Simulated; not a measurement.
Species: U II. Configuration: [Rn] 5f3 7s2 (the NIST ground configuration).

Method: scalar-relativistic Kohn-Sham, r2SCAN, spin-polarised, spherical densities, finite nucleus; open shells are filled with parallel spins first (spin-orbit coupling, left out, can overturn this in heavy ions); meta-GGA in the generalised Kohn-Sham scheme; Fermi nuclear charge, rms radius 5.8571 fm; computed with a radial shooting solver on a logarithmic mesh with Libxc functionals.

Energy parts (hartree):
total: -27964.5444
kinetic: 32843.8200
electron-nucleus: -70721.7356
Hartree: 10385.2586
exchange-correlation: -471.8873

Orbitals (lengths in bohr, moments of r in powers of bohr):
| orbital | occ. | eigenvalue (hartree) | <r^4> |
|---|---|---|---|
| 1s down | 1 | -4265.061 | 1.962e-07 |
| 1s up | 1 | -4265.061 | 1.962e-07 |
| 2s down | 1 | -799.0699 | 0.00002686 |
| 2s up | 1 | -799.0696 | 0.00002686 |
| 2p down | 3 | -664.2568 | 0.00002444 |
| 2p up | 3 | -664.2567 | 0.00002444 |
| 3s up | 1 | -202.5149 | 0.0009454 |
| 3s down | 1 | -202.5012 | 0.0009453 |
| 3p up | 3 | -164.9482 | 0.001128 |
| 3p down | 3 | -164.9341 | 0.001128 |
| 3d up | 5 | -132.1733 | 0.0008734 |
| 3d down | 5 | -132.1627 | 0.0008733 |
| 4s up | 1 | -52.12788 | 0.01910 |
| 4s down | 1 | -52.12107 | 0.01910 |
| 4p up | 3 | -39.80895 | 0.02647 |
| 4p down | 3 | -39.80431 | 0.02648 |
| 4d up | 5 | -27.31434 | 0.03343 |
| 4d down | 5 | -27.30879 | 0.03341 |
| 4f up | 7 | -14.09488 | 0.03888 |
| 4f down | 7 | -14.08329 | 0.03879 |
| 5s up | 1 | -11.84497 | 0.3521 |
| 5s down | 1 | -11.80428 | 0.3492 |
| 5p up | 3 | -8.05831 | 0.5786 |
| 5p down | 3 | -7.99960 | 0.5731 |
| 5d up | 5 | -4.01449 | 1.201 |
| 5d down | 5 | -3.93705 | 1.194 |
| 6s up | 1 | -2.10509 | 8.369 |
| 6s down | 1 | -2.03189 | 8.729 |
| 6p up | 3 | -1.17502 | 19.63 |
| 6p down | 3 | -1.12115 | 20.96 |
| 5f up | 3 | -0.41720 | 14.44 |
| 7s up | 1 | -0.37088 | 333.2 |
| 7s down | 1 | -0.35764 | 373.6 |
| 5f down | 0 | -0.33582 | 18.81 |

The highest occupied level is 7s down at -9.732 eV. The spin density at the nucleus is 9.35 e/bohr^3 (1s 0.10, 2s -0.30, 3s -9.01, 4s 11.46, 5s -41.76, 6s 36.23, 7s 12.63).

The calculation behind this took 0.24 s of wall time on one thread (processor not recorded).
